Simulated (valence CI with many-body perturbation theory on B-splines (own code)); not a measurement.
## Run record, Rf²¹⁺

Computed by relativistic CI+MBPT: five valence electrons over a frozen Dirac-Fock core [Xe] 4f14 5d10, radial functions for each j: 7 s, 7 p, 7 d, 7 f, 4 g, 2 h, with the one-electron correlation potential Σ1 (screened to all orders), the two-electron term Σ2, the three-electron term Σ3, Breit, model QED; selected single and double excitations, second order for the rest, scaled by the run's own slope (own B-spline code, finite nucleus).

Command, and the settings that its task file holds:

```sh
python run_cv.py task.json out
```

```
atom Rf  Z=104  mass_number=267  rms_radius_fm=5.9532
core [Xe] 4f14 5d10
valence 5f3 6s2
avg = 1
basis = M
breit = 1
cap = 40000
capref = 1200
cscale = 1
de = 0.0
dress = 0
eps = 2e-08
extrap = 1
h = 0.27
hh = 1
l2 = 3
lcore = 6
maxit = 60
n2 = 5
natural = 1
nlev = 45
nno = [4, 4, 4, 5, 3, 2]
nroot = 26
nsp = [3, 3, 3, 2, 1, 0]
pt2 = 1
qed = 1
rpa = 1
s1 = 1
s2 = 1
s3 = 1
screen = 1
tol = 2e-05
whole = 1
```

It took 23 min on 1 thread of Intel(R) Xeon(R) Processor @ 2.30GHz (shared host).

Log. The first blocks belong to the next ion, which gives the ionisation energy. Fields: 2J, parity (1 odd), roots, reference size, generating configurations, candidates as configurations/state functions, variational space P, stored matrix elements, Davidson steps; e2 is the range of second-order energies in hartree. The first line gives the box (bohr), its intervals, the orbitals and the steps of their self-consistent field. Window is the range of levels sought, series limit the energy at which the first omitted orbital would enter, core excitation an estimate of the first excitation out of the core, left out the lowest levels not solved, and shifts from estimates the range by which levels moved from their first estimate, all in cm⁻¹.

```
rmax 8.6 intervals 60 orbitals 61 references ['5f3 6s2', '5f4 6s', '5f2 6s2 6p', '5f5', '5f3 6s 6p'] scf 5 t 1.2
2J=8 par=0 roots 2 ref 65 generators 7 cand 6686/54571 P 809/3993 nnz 2.9e+06 it 5
2J=8 par=0 roots 2 ref 65 generators 26 cand 26623/286347 P 2766/17166 nnz 3.6e+07 it 6
   second order: generators 40 cand 36509/405280 e2 -0.00016 -0.00010
2J=4 par=0 roots 2 ref 58 generators 8 cand 6805/44876 P 915/3998 nnz 2.7e+06 it 5
2J=4 par=0 roots 2 ref 58 generators 29 cand 31264/280164 P 3177/17130 nnz 3.2e+07 it 6
   second order: generators 44 cand 37748/336777 e2 -0.00014 -0.00009
reference levels 794, estimated 133, window 166027 1/cm; series limit 2140913, core excitation 1289071
2J=9 par=1 roots 9 ref 18 generators 18 cand 23143/548215 P 897/7993 nnz 8.5e+06 it 8
2J=9 par=1 roots 9 ref 18 generators 69 cand 81583/2964603 P 3030/35002 nnz 1.1e+08 it 9
   second order: generators 119 cand 122337/4724904 e2 -0.00329 -0.00133
2J=3 par=1 roots 7 ref 17 generators 17 cand 25712/448045 P 1087/7989 nnz 7.8e+06 it 6
2J=3 par=1 roots 7 ref 17 generators 65 cand 78806/1874729 P 4035/37018 nnz 1.2e+08 it 8
   second order: generators 111 cand 114028/2854204 e2 -0.00136 -0.00058
2J=11 par=1 roots 6 ref 14 generators 12 cand 18472/377416 P 857/7998 nnz 9.1e+06 it 5
2J=11 par=1 roots 6 ref 14 generators 53 cand 72614/2493609 P 2723/33631 nnz 1.2e+08 it 8
   second order: generators 89 cand 112520/4245311 e2 -0.00236 -0.00138
2J=5 par=1 roots 9 ref 19 generators 21 cand 23314/474878 P 966/7999 nnz 8.2e+06 it 7
2J=5 par=1 roots 9 ref 19 generators 78 cand 84397/2602734 P 3326/35745 nnz 1.1e+08 it 9
   second order: generators 127 cand 127376/4214711 e2 -0.00286 -0.00132
2J=13 par=1 roots 4 ref 8 generators 8 cand 14686/266819 P 1090/7983 nnz 9.1e+06 it 5
2J=13 par=1 roots 4 ref 8 generators 39 cand 63280/1847140 P 3224/33596 nnz 1.2e+08 it 8
   second order: generators 75 cand 100151/3249207 e2 -0.00152 -0.00101
2J=7 par=1 roots 8 ref 19 generators 15 cand 19935/376149 P 821/7989 nnz 8.9e+06 it 9
2J=7 par=1 roots 8 ref 19 generators 57 cand 75618/2750137 P 2680/34133 nnz 1.2e+08 it 8
   second order: generators 94 cand 111063/4161067 e2 -0.00231 -0.00151
2J=15 par=1 roots 3 ref 5 generators 6 cand 9311/143661 P 1059/7962 nnz 9e+06 it 5
2J=15 par=1 roots 3 ref 5 generators 27 cand 43584/1304815 P 3041/33677 nnz 1.3e+08 it 8
   second order: generators 57 cand 72066/2314473 e2 -0.00056 -0.00042
2J=1 par=1 roots 3 ref 9 generators 9 cand 17873/137474 P 1764/7996 nnz 6.7e+06 it 5
...
2J=1 par=0 roots 2 ref 44 generators 19 cand 31608/467436 P 3439/29353 nnz 8.8e+07 it 9
   second order: generators 37 cand 50406/828726 e2 -0.00023 -0.00022
2J=13 par=0 roots 2 ref 64 generators 4 cand 6048/136144 P 459/7987 nnz 1.1e+07 it 6
2J=13 par=0 roots 2 ref 64 generators 12 cand 27816/1037452 P 1524/29387 nnz 1.3e+08 it 11
   second order: generators 25 cand 44946/1988437 e2 -0.00110 -0.00109
2J=15 par=0 roots 1 ref 43 generators 3 cand 5759/107116 P 573/7973 nnz 1.1e+07 it 5
2J=15 par=0 roots 1 ref 43 generators 11 cand 26121/797525 P 1827/29831 nnz 1.3e+08 it 8
   second order: generators 23 cand 46037/1796321 e2 -0.00077 -0.00077
left out: unestimated 224741, estimated 180360, shifts from estimates -46 to 122
operators 7.1
```

The Davidson iterations converged.

No measured levels were compared; by estimate terms of the open shell hold to a few per cent of their energy, and close levels can change places. Core correlation moves these levels by up to 18000 cm⁻¹, and in measured spectra 5 to 20 % of such shifts remained as error; rates that hang on mixing are uncertain with them. Among the levels kept, up to 510 cm⁻¹ of a level comes from second order outside the variational space, and about a tenth of that is noise between levels of different J, which matters for small intervals. The start configuration was taken from a lighter ion of the sequence.

```
Valence energy                            : -98.61492 hartree
Ionisation energy                         : 475.7 eV
Reference configurations for the orbitals : 5f3 6s2, 5f4 6s, 5f2 6s2 6p, 5f5, 5f3 6s 6p
Radial orbitals                           : 61
Box radius                                : 8.566 bohr
Largest variational space                 : 38847
Lowest levels                             : (5f5/2^3 6s^2) J=9/2 0.0, (5f5/2^3 6s^2) J=3/2 20168, (5f5/2^2 5f7/2 6s^2) J=11/2 [a] 30316, (5f5/2^3 6s^2) J=5/2 33476, (5f5/2^2 5f7/2 6s^2) J=9/2 [a] 43005, (5f5/2^2 5f7/2 6s^2) J=13/2 47597, (5f5/2^2 5f7/2 6s^2) J=3/2 [a] 49042, (5f5/2^2 5f7/2 6s^2) J=5/2 [a] 49208, (5f5/2^2 5f7/2 6s^2) J=7/2 [a] 51343, (5f5/2^2 5f7/2 6s^2) J=7/2 [b] 58945, (5f5/2^2 5f7/2 6s^2) J=15/2 58995, (5f5/2^2 5f7/2 6s^2) J=3/2 [b] 66803, (5f5/2^2 5f7/2 6s^2) J=1/2 66883, (5f5/2^2 5f7/2 6s^2) J=11/2 [b] 67104 cm⁻¹
```

Levels are named by their leading jj configuration (3d3/2^4 stands for four electrons in 3d with j = 3/2), which in mixed levels can hold well under half, so a name can repeat and another be missing. Letters in brackets count levels of one name in rising energy.
